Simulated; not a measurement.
`[OH][GaH][CH2][SiH3]` + `OB[SiH3]` → `[SiH3]BOC[SiH3]` + `[OH][GaH2]`  (substitution at a C–Ga bond)

Isolated molecules relaxed with PBE0-D4/def2-TZVP; ΔE leaves out vibrations. CBS: MP2 limit from def2 TZ/QZ plus the TZ coupled-cluster correction, frozen cores. Functionals use def2-TZVPP. B3LYP here is the variant with VWN-RPA as its local correlation; programs differ in this. For Ga outer-core shells are correlated without core-valence functions, which leaves a few kJ/mol of doubt a bond. Scalar relativity is left out up to krypton. One conformer a species, not always the lowest.

```json
{"level": "PBE-D4", "ΔE (kJ/mol)": "105.1", "difference from CCSD(T)/CBS": "-14.5"}
{"level": "r2SCAN-D4", "ΔE (kJ/mol)": "110.4", "difference from CCSD(T)/CBS": "-9.2"}
{"level": "PBE0-D4", "ΔE (kJ/mol)": "110.4", "difference from CCSD(T)/CBS": "-9.2"}
{"level": "B3LYP-D4", "ΔE (kJ/mol)": "104.3", "difference from CCSD(T)/CBS": "-15.3"}
{"level": "ωB97X-V", "ΔE (kJ/mol)": "105.8", "difference from CCSD(T)/CBS": "-13.8"}
{"level": "ωB97M-V", "ΔE (kJ/mol)": "109.2", "difference from CCSD(T)/CBS": "-10.4"}
{"level": "B2PLYP", "ΔE (kJ/mol)": "110.8", "difference from CCSD(T)/CBS": "-8.8"}
{"level": "PBE", "ΔE (kJ/mol)": "105.3", "difference from CCSD(T)/CBS": "-14.3"}
{"level": "r2SCAN", "ΔE (kJ/mol)": "110.8", "difference from CCSD(T)/CBS": "-8.8"}
{"level": "PBE0", "ΔE (kJ/mol)": "110.5", "difference from CCSD(T)/CBS": "-9.1"}
{"level": "B3LYP", "ΔE (kJ/mol)": "104.3", "difference from CCSD(T)/CBS": "-15.3"}
{"level": "HF/def2-TZVPP", "ΔE (kJ/mol)": "107.1", "difference from CCSD(T)/CBS": "-12.5"}
{"level": "MP2/def2-TZVPP", "ΔE (kJ/mol)": "125.0", "difference from CCSD(T)/CBS": "5.4"}
{"level": "SCS-MP2/def2-TZVPP", "ΔE (kJ/mol)": "117.0", "difference from CCSD(T)/CBS": "-2.6"}
{"level": "CCSD/def2-TZVPP", "ΔE (kJ/mol)": "115.1", "difference from CCSD(T)/CBS": "-4.5"}
{"level": "CCSD(T)/def2-TZVPP", "ΔE (kJ/mol)": "114.8", "difference from CCSD(T)/CBS": "-4.8"}
{"level": "HF/def2-QZVPP", "ΔE (kJ/mol)": "105.7", "difference from CCSD(T)/CBS": "-13.9"}
{"level": "MP2/def2-QZVPP", "ΔE (kJ/mol)": "127.3", "difference from CCSD(T)/CBS": "7.7"}
{"level": "SCS-MP2/def2-QZVPP", "ΔE (kJ/mol)": "119.2", "difference from CCSD(T)/CBS": "-0.4"}
{"level": "HF/CBS(def2)", "ΔE (kJ/mol)": "105.5", "difference from CCSD(T)/CBS": "-14.1"}
{"level": "MP2/CBS(def2)", "ΔE (kJ/mol)": "129.9", "difference from CCSD(T)/CBS": "10.3"}
{"level": "CCSD/CBS(def2)", "ΔE (kJ/mol)": "120.0", "difference from CCSD(T)/CBS": "0.4"}
{"level": "CCSD(T)/CBS", "ΔE (kJ/mol)": "119.6", "difference from CCSD(T)/CBS": "0"}
```

Largest T1 diagnostic among the species: 0.015.

In def2-TZVPP, CCSD(T) changes the Hartree–Fock value by +7.7 kJ/mol (the triples alone add −0.3 kJ/mol) and MP2 changes it by +17.9 kJ/mol. From PBE to PBE0 (25 % exact exchange), in def2-TZVPP and without D4, ΔE moves by +5.3 kJ/mol.

CCSD(T)/CBS has its own doubt, a few kJ/mol and more with outer-core shells, so smaller differences from it don't rank the levels.

Wall-clock times of runs on species here (5 to 14 atoms): PBE-D4/def2-TZVPP single point (4 runs), 1.8 to 4 s each; B3LYP-D4/def2-TZVPP single point (4 runs), 2.6 to 7.5 s each; r2SCAN-D4/def2-TZVPP single point (4 runs), 3.2 to 7.5 s each; wB97M-V/def2-TZVPP single point (4 runs), 6.5 to 18 s each; MP2/def2-QZVPP single point (3 runs), 11 to 46 s each; CCSD(T)/def2-TZVPP single point (4 runs), 14 s to 18 min each. They ran on 2 to 4 threads of Arm Neoverse V1 (where recorded). Some hosts were shared, and the program was a development build.
